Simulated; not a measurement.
Species: Li. Configuration: [He] 2s1. All-electron calculation, non-relativistic Kohn-Sham, PBE, spin-polarised, spherical densities, point nucleus; open shells are filled with parallel spins first. Program: a radial shooting solver on a logarithmic mesh with Libxc functionals.

Radial electron density D(r) = 4 pi r^2 rho(r):

r (bohr),D(r) (e/bohr),spin D(r)
0.01852,0.05399,0.000855
0.02055,0.06566,0.00104
0.02298,0.08095,0.00128
0.0255,0.09817,0.00155
0.0283,0.1188,0.00188
0.0314,0.1436,0.00227
0.03512,0.1757,0.00278
0.03897,0.2114,0.00334
0.04324,0.2536,0.00401
0.04798,0.3035,0.00480
0.05324,0.3621,0.00572
0.05955,0.4361,0.00688
0.06607,0.5164,0.00814
0.07332,0.6089,0.00958
0.08135,0.7145,0.0112
0.09099,0.8440,0.0132
0.101,0.9793,0.0153
0.112,1.129,0.0176
0.1243,1.293,0.0200
0.1379,1.469,0.0226
0.1543,1.669,0.0255
0.1712,1.862,0.0282
0.19,2.055,0.0307
0.2108,2.243,0.0330
0.2358,2.430,0.0350
0.2616,2.581,0.0362
0.2903,2.701,0.0367
0.3221,2.779,0.0361
0.3574,2.810,0.0344
0.3997,2.780,0.0313
0.4435,2.692,0.0272
0.4922,2.546,0.0221
0.5461,2.346,0.0163
0.6108,2.081,0.00993
0.6778,1.804,0.00467
0.752,1.512,0.000931
0.8345,1.223,-0.000292
0.9259,0.9529,0.00202
1.036,0.6999,0.00953
1.149,0.5097,0.0220
1.275,0.3668,0.0401
1.415,0.2702,0.0639
1.583,0.2121,0.0953
1.756,0.1937,0.130
1.948,0.2016,0.169
2.162,0.2242,0.209
2.399,0.2511,0.245
2.683,0.2753,0.273
2.977,0.2863,0.286
3.304,0.2820,0.282
3.666,0.2612,0.261
4.1,0.2235,0.224
4.55,0.1803,0.180
5.048,0.1359,0.136
5.601,0.09562,0.0956
6.215,0.06265,0.0627
6.952,0.03650,0.0365
7.714,0.02022,0.0202
8.559,0.01016,0.0102
9.498,0.004568,0.00457
10.62,0.001682,0.00168
11.79,0.0005786,0.000579
13.08,0.0001724,0.000172

D(r) has 2 maxima, at r = 0.360, 3.05 bohr, and minima at 1.78 bohr, inside which lie 2.05 electrons.

Cost: the calculation behind this took 0.15 s (wall time) on one thread (processor not recorded).
